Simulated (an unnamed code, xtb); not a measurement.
## Two isomers of C5H7NSi

Structure a: `C#C[Si](C)(C)C#N`, a singlet. Structure b: `C#C[Si@@H](C)CC#N`, a singlet. Both are isolated molecules in the gas phase, relaxed with B3LYP/def2-SVP, each in the lowest conformer that the search found.

Quicker runs give these differences E(b) − E(a): GFN2-xTB −11.9 kcal/mol; HF/STO-3G +18.2 kcal/mol (at GFN2-xTB geometries); r2SCAN-D4/def2-SVP +10.8 kcal/mol (at GFN2-xTB geometries).

Q: Estimate E(b) − E(a) at the level CCSD(T)/def2-SVP + ΔMP2/def2-TZVPP.

A: Calculated at CCSD(T)/def2-SVP + ΔMP2/def2-TZVPP: E(b) − E(a) = +13.5 kcal/mol, so structure a lies lower.

How the difference moves with the method:

| level | geometry | E(b) − E(a) (kcal/mol) | departure from the last row (kcal/mol) | job, with rough time for the two |
| --- | --- | --- | --- | --- |
| GFN2-xTB | GFN2-xTB | −11.9 | −25.5 | optimisation |
| HF/STO-3G | GFN2-xTB | +18.2 | +4.6 | single point, 0.46 s |
| r2SCAN-D4/def2-SVP | GFN2-xTB | +10.8 | −2.8 | single point, 5.5 s |
| B3LYP/def2-SVP | B3LYP/def2-SVP | +10.5 | −3.0 | optimisation, 37 s |
| HF/def2-SVP | B3LYP/def2-SVP | +11.5 | −2.1 | part of the CCSD(T) run |
| MP2/def2-SVP | B3LYP/def2-SVP | +12.3 | −1.3 | part of the CCSD(T) run |
| CCSD(T)/def2-SVP | B3LYP/def2-SVP | +11.6 | −2.0 | single point |
| CCSD(T)/def2-SVP + ΔMP2/def2-TZVPP | B3LYP/def2-SVP | +13.5 |  | single point, 79 s |

As drawn, b has 1 C–C, 1 Si–H in place of 1 C–Si, 1 C–H.

GFN2-xTB puts the two in the other order. The largest departure from CCSD(T)/def2-SVP + ΔMP2/def2-TZVPP is that of GFN2-xTB, 25.5 kcal/mol. The last row adds to CCSD(T) the change of the MP2 difference between the two basis sets, here +2.0 kcal/mol.

With thermal terms from frequencies at re-optimised GFN2-xTB minima (ideal gas, soft modes damped towards free rotors, one conformer each, 298.15 K, 1 atm): on the last row, ΔE + ΔZPE = +12.4, ΔH = +12.0, ΔG = +13.0 kcal/mol.

The correlated steps freeze 11 core orbitals. Mirror images aren't counted in ΔG. Codes used: unnamed code, xtb 6.7.1; the last row on 2 threads of Arm Neoverse V2 on a shared host.
